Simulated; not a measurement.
`C[NH][InH2]` + ethanol → `CC[O][InH2]` + CH₃NH₂ at 600 K and 1 bar (ligand exchange at the In–N bond).

Program: an electronic-structure code. Geometries: PBE0-D4/def2-TZVP. ΔE: electronic, gas phase. CCSD(T)/CBS is the MP2 limit (def2-TZVPP, def2-QZVPP) plus CCSD(T) − MP2 in def2-TZVPP, frozen cores. def2 core potentials past Kr. For In outer-core shells are correlated without core-valence functions, which leaves a few kJ/mol of doubt a bond. Each species was taken in one conformer, which may not be the lowest.

```tsv
species	CCSD(T)/CBS energy (Eh)	H − E (kJ/mol)	S (J/(mol·K))
`C[NH][InH2]`	-286.14916	222.1	392.4
`CCO`	-154.88256	250.6	328.9
`CC[O][InH2]`	-345.28422	273.4	440.3
CH₃NH₂	-95.75281	199.3	283.8
```

H − E and S are ideal-gas, rigid-rotor, harmonic terms from PBE0-D4/def2-TZVP, for one conformer and one mirror image of each species. 1 Eh = 2625.50 kJ/mol, R = 8.31446 J/(mol·K).

**Question.** By hand: ΔE, ΔH, ΔS and ΔG.

**Answer.** ΔE = (-345.28422) + (-95.75281) − (-286.14916) − (-154.88256) = -0.00531 Eh = -13.9 kJ/mol. Δ(H − E) = 273.4 + 199.3 − 222.1 − 250.6 = 0.0, so ΔH = -13.9 kJ/mol. ΔS = 440.3 + 283.8 − 392.4 − 328.9 = 2.8 J/(mol·K). ΔG = -13.9 − 600 × (2.8)/1000 = -15.6 kJ/mol.

**Question.** By hand: the equilibrium constant, and the temperature at which ΔG would vanish if ΔH and ΔS stayed fixed.

**Answer.** log₁₀ K = −ΔG/(RT ln 10) = 1.4. ΔH and −TΔS have one sign here, so there is no such temperature.

The number of gas molecules stays the same, so ΔS is small and ΔH decides. A doubt of 5 kJ/mol in ΔE shifts log₁₀ K by 0.4 here. Other conformers and mirror images would add mixing entropy, several J/(mol·K) or more a flexible species. Modes under 60 cm⁻¹, often nearly free rotors, make the harmonic entropy too high. These are equilibria of isolated gas molecules and say nothing of rates. Largest T1 diagnostic: 0.016 (customary marks: 0.02 for closed shells, 0.045 for open ones).

ΔS is within the doubt of such terms, so its sign, and with it that verdict, could turn.

Wall times of runs on species here (7 to 11 atoms): PBE0-D4/def2-TZVPP single point (4 runs), 1.1 to 4.4 s each on 2 threads; CCSD(T)/def2-QZVPP single point, 13 s on one NVIDIA H100 GPU, with 2 threads; PBE0-D4/def2-TZVP relaxation (4 runs), 4.4 to 37 s each on 2 threads; PBE0-D4/def2-TZVP vibrational analysis (4 runs), 25 s to 5.3 min each on 2 threads. The processor wasn't recorded. Some GPUs were shared, and the program was a development build.
